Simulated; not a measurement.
A set of 12 reactions (ligand exchange), with CCSD(T)/CBS values in kJ/mol:

```csv
reaction,ΔE
`BC([SiH3])B[SiH3]` + `BO` → `BOB[SiH3]` + `BC[SiH3]`,-63.6
`BC(C)B[SiH3]` + `B[SiH2]CS` → `B[SiH2]CS[SiH3]` + `BC(B)C`,-69.7
`C[O][Ga]([Cl])[Cl]` + `O=C/C=C\O` → `[Cl][Ga-]1([Cl])[O]C=CC=[O+]1` + CH₃OH,-110.9
`C[Se][SiH2]O` + `C[NH][GeH3]` → `C[N]([GeH3])[SiH2]O` + `C[SeH]`,-12.5
`Cl[SiH2][S][GeH2][Cl]` + `S[SiH](Cl)Cl` → `Cl[SiH2]S[SiH](Cl)Cl` + `[SH][GeH2][Cl]`,3.8
`[SiH3]CC=S` + `O[CH2][AlH][Cl]` → `[SiH3]O[CH2][AlH][Cl]` + `CC=S`,-96.1
`BCB(B)F` + `[NH2][AlH2]` → `B[NH][AlH2]` + `BB(C)F`,-111.6
`FC[NH][AlH][SH]` + HBr → `[SH][AlH][Br]` + `NCF`,-80.5
`O=CC[SiH2]O` + H₂S → `O[SiH2]S` + `CC=O`,-57.4
`[GaH2][CH2][GeH3]` + `NBO` → `OB[NH][GaH2]` + `[CH3][GeH3]`,-40.5
`C[Se][SiH2]O` + `OBF` → `O[SiH2]OBF` + `C[SeH]`,-40.5
`OCSC[SiH3]` + `OC(O)=[Se]` → `OC(=[Se])O[SiH3]` + `CSCO`,-90.0
```

Program: an electronic-structure code. Geometries: PBE0-D4/def2-TZVP. ΔE: electronic, gas phase. CCSD(T)/CBS is the MP2 limit (def2-TZVPP, def2-QZVPP) plus CCSD(T) − MP2 in def2-TZVPP, frozen cores. This one scheme is used for every species. Functionals use def2-TZVPP. B3LYP here is the variant with VWN-RPA as its local correlation; programs differ in this. For Br, Ga, Ge, Se outer-core shells are correlated without core-valence functions, which leaves a few kJ/mol of doubt a bond. Scalar relativity is left out up to krypton. One conformer a species, not always the lowest. Close contacts that the SMILES don't draw, and that count in the energies: Ga···O 2.21 Å in `OB[NH][GaH2]`.

(1) Give the mean, mean absolute and largest difference (level minus CCSD(T)/CBS, kJ/mol) for: PBE-D4, PBE0-D4, B3LYP-D4, B2PLYP, r2SCAN, PBE0, MP2/def2-TZVPP, CCSD(T)/def2-TZVPP, HF/def2-QZVPP, MP2/def2-QZVPP, SCS-MP2/def2-QZVPP, HF/CBS(def2), MP2/CBS(def2), CCSD/CBS(def2). (An estimate is asked.)

The largest T1 diagnostic in the set is 0.018, for `O=C/C=C\O` (customary mark 0.02).

CCSD(T)/CBS is a level of theory with its own doubt, and the functionals carry their triple-zeta basis error, so these figures describe this set and don't rank the functionals.

## Answers

(1) The calculation gave: 
```json
{"level": "PBE-D4", "mean": "8.3", "mean absolute": "8.8", "largest": "17.8"}
{"level": "PBE0-D4", "mean": "4.1", "mean absolute": "5.2", "largest": "10.1"}
{"level": "B3LYP-D4", "mean": "-0.5", "mean absolute": "2.5", "largest": "-7.5"}
{"level": "B2PLYP", "mean": "-2.2", "mean absolute": "3.4", "largest": "-14.7"}
{"level": "r2SCAN", "mean": "1.3", "mean absolute": "2.4", "largest": "5.2"}
{"level": "PBE0", "mean": "3.7", "mean absolute": "5.4", "largest": "9.4"}
{"level": "MP2/def2-TZVPP", "mean": "-1.2", "mean absolute": "2.0", "largest": "-6.2"}
{"level": "CCSD(T)/def2-TZVPP", "mean": "-1.0", "mean absolute": "3.0", "largest": "-6.0"}
{"level": "HF/def2-QZVPP", "mean": "-13.8", "mean absolute": "13.8", "largest": "-51.9"}
{"level": "MP2/def2-QZVPP", "mean": "-0.7", "mean absolute": "2.0", "largest": "-8.3"}
{"level": "SCS-MP2/def2-QZVPP", "mean": "-3.2", "mean absolute": "3.5", "largest": "-8.3"}
{"level": "HF/CBS(def2)", "mean": "-13.8", "mean absolute": "13.8", "largest": "-52.0"}
{"level": "MP2/CBS(def2)", "mean": "-0.2", "mean absolute": "2.8", "largest": "-9.7"}
{"level": "CCSD/CBS(def2)", "mean": "-1.6", "mean absolute": "1.8", "largest": "-7.5"}
```

Wall times of runs on species here (2 to 15 atoms): PBE-D4/def2-TZVPP single point (46 runs), 0.2 to 14 s each on 2 to 4 threads, plus one NVIDIA H100 GPU for 4 of the runs; PBE0-D4/def2-TZVPP single point (46 runs), 0.25 to 15 s each on 2 to 4 threads, plus one NVIDIA H100 GPU for 4 of the runs; MP2/def2-QZVPP single point (38 runs), 6 to 38 s each on 2 to 4 threads, plus one NVIDIA H100 GPU for 4 of the runs; PBE0-D4/def2-TZVP relaxation (46 runs), 0.6 to 91 s each on 2 to 4 threads, plus one NVIDIA H100 GPU for 4 of the runs; CCSD(T)/def2-TZVPP single point (46 runs), 0.3 s to 15 min each on 2 to 4 threads, plus one NVIDIA H100 GPU for 4 of the runs; PBE0-D4/def2-TZVP vibrational analysis (36 runs), 2.9 s to 3.8 min each on 2 to 4 threads, plus one NVIDIA H100 GPU for one of the runs. They ran on various AMD EPYC, Arm Neoverse and Intel Xeon processors (where recorded). Some hosts and some GPUs were shared with other jobs. The program was a development build.
